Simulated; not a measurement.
`CB(C)BN` + NH₃ → `NBN` + `CBC`  (cleavage of the B–B bond)

Calculated with an electronic-structure code (gas phase, PBE0-D4/def2-TZVP geometries, no zero-point term in ΔE). CBS: MP2 limit from def2 TZ/QZ plus the TZ coupled-cluster correction, frozen cores. This one scheme is used for every species. DFT in def2-TZVPP. B3LYP here is the variant with VWN-RPA as its local correlation; programs differ in this. One conformer a species, not always the lowest.

```csv
level,ΔE (kJ/mol),difference from CCSD(T)/CBS
PBE-D4,-110.2,5.9
r2SCAN-D4,-119.3,-3.2
PBE0-D4,-114.9,1.2
B3LYP-D4,-120.1,-4.0
B2PLYP,-124.1,-8.0
PBE,-113.4,2.7
r2SCAN,-120.6,-4.5
B3LYP,-125.0,-8.9
MP2/def2-TZVPP,-121.7,-5.6
SCS-MP2/def2-TZVPP,-122.3,-6.2
CCSD/def2-TZVPP,-118.7,-2.6
CCSD(T)/def2-TZVPP,-116.2,-0.1
SCS-MP2/def2-QZVPP,-122.4,-6.3
HF/CBS(def2),-136.9,-20.8
MP2/CBS(def2),-121.5,-5.4
CCSD/CBS(def2),-118.5,-2.4
CCSD(T)/CBS,-116.1,0
```

Largest T1 diagnostic among the species: 0.012.

In def2-TZVPP, CCSD(T) changes the Hartree–Fock value by +20.3 kJ/mol (the triples alone add +2.5 kJ/mol) and MP2 changes it by +14.8 kJ/mol. The D4 term adds +4.8 kJ/mol with B3LYP and +3.1 kJ/mol with PBE0; it sums over pairs of atoms, weighted by their polarisabilities, and B3LYP, whose exchange is more repulsive, gets the larger term.

CCSD(T)/CBS has its own doubt, a few kJ/mol and more with outer-core shells, so smaller differences from it don't rank the levels.

Wall times of runs on species here (4 to 14 atoms): PBE-D4/def2-TZVPP single point (4 runs), 1.1 to 2.5 s each on 2 to 4 threads; PBE0-D4/def2-TZVP vibrational analysis (3 runs), 7.5 to 88 s each on 2 threads. They ran on AMD EPYC 7R13 or Arm Neoverse V2 (where recorded). Some hosts were shared, and the program was a development build.
